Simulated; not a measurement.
Reactions of CH9BOSi2, SMILES `CBO[SiH2][SiH3]`.

Computed with an electronic-structure code on PBE0-D4/def2-TZVP structures; ΔE is electronic, products minus reactants. CCSD(T)/CBS is the MP2 limit (def2-TZVPP, def2-QZVPP) plus CCSD(T) − MP2 in def2-TZVPP, frozen cores. This one scheme is used for every species. Functionals use def2-TZVPP. For Ge outer-core shells are correlated without core-valence functions, which leaves a few kJ/mol of doubt a bond. Scalar relativity is left out up to krypton. Each species was taken in one conformer, which may not be the lowest.

| reaction | CCSD(T)/CBS(def2) (kJ/mol) |
| --- | --- |
| `CBO[SiH2][SiH3]` + `N=C(O)CO` → `N=C(O)[SiH2][SiH3]` + `CBOCO` | ? |
| `CBO[SiH2][SiH3]` → `C[SiH2]OB[SiH3]` | 18 |
| `CBO[SiH2][SiH3]` + `C[C](=O)[GeH2][F]` → `[F][GeH2][SiH2][SiH3]` + `CBOC(C)=O` | 36 |
| `CBO[SiH2][SiH3]` + `BNC=C` → `BN(C=C)[SiH2][SiH3]` + `CBO` | ? |
| `CBO[SiH2][SiH3]` + PH₃ → `CBP` + `O[SiH2][SiH3]` | 113 |
| `CBO[SiH2][SiH3]` + `CO[SiH2]S` → `CBOC` + `[SiH3][SiH2]O[SiH2]S` | ? |
| `CBO[SiH2][SiH3]` + HCl → `[SiH3][SiH2]OBCl` + CH₄ | -98 |
| `CBO[SiH2][SiH3]` → `[SiH3]BOC[SiH3]` | 220 |
| `CBO[SiH2][SiH3]` + `N[CH2][GeH2][OH]` → `[OH][GeH2][SiH2][SiH3]` + `CBOCN` | 103 |
| `CBO[SiH2][SiH3]` + `BS[SiH2]C` → `BS[SiH2]BC` + `CO[SiH2][SiH3]` | 257 |

Task: Fill in the missing values. (Best estimate.)

Result: Computed: `CBO[SiH2][SiH3]` + `N=C(O)CO` → `N=C(O)[SiH2][SiH3]` + `CBOCO`: +113.4 kJ/mol; `CBO[SiH2][SiH3]` + `BNC=C` → `BN(C=C)[SiH2][SiH3]` + `CBO`: +42.2 kJ/mol; `CBO[SiH2][SiH3]` + `CO[SiH2]S` → `CBOC` + `[SiH3][SiH2]O[SiH2]S`: -36.3 kJ/mol.

Largest T1 diagnostic: 0.015, for `CBP`.

Wall times of runs on species here (2 to 16 atoms): PBE0-D4/def2-TZVPP single point (27 runs), 0.2 to 12 s each on 2 to 4 threads, plus one NVIDIA H100 GPU for one of the runs; CCSD(T)/def2-TZVPP single point (27 runs), 0.25 s to 18 min each on 2 to 4 threads, plus one NVIDIA H100 GPU for 3 of the runs. They ran on various AMD EPYC, Arm Neoverse and Intel Xeon processors (where recorded). Some hosts and some GPUs were shared, and the program was a development build.
